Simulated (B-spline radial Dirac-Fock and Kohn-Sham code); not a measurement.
## Cf⁷⁺: non-radiative channels of the N5 vacancy

System: the Cf⁷⁺ ion, [Rn] 5f5.

These are calculated numbers from a radial B-spline solver; the model is independent-particle rates on relativistic LDA orbitals of the hole state (multipoles up to L = 3, Coulomb Auger matrix elements, transition energies from Dirac-Fock). Kinetic energies are configuration averages from the vacuum level; the two-hole energies are estimated from single-hole states.

```
transition  kinetic energy (eV)  width (meV)  share (%)
   N5-N7O3                 7.57          852       15.0
   N5-N6O4                114.7         57.3        1.0
   N5-N6O5                128.0          773       13.6
   N5-N7O4                130.3          856       15.1
   N5-N7O5                144.1         1500       26.5
   N5-N7P1                231.2          204        3.6
   N5-O1O5                249.1         97.6        1.7
   N5-N7P2                261.6          192        3.4
   N5-N7O7                279.6         59.0        1.0
   N5-N7P3                281.9          168        3.0
   N5-O2O5                328.8         92.4        1.6
   N5-O3O5                415.9          121        2.1
   N5-O4O5                536.0          125        2.2
   N5-O5O5                549.5          139        2.4
   N5-O5O6                681.2         44.4        0.8
   N5-O5O7                683.9         54.2        1.0
```

Coster-Kronig rates are the weakest part of this model and often come out 1.5 to 2.5 times too large. Channels within a few eV of threshold rest on estimated energies and may be closed in reality. The listed channels hold 94 % of the non-radiative rate. Summed by principal shells, of 5.68 eV in all: NNO 73.1 %, NOO 14.6 %, NNP 10.8 %, NOP 1.5 %.
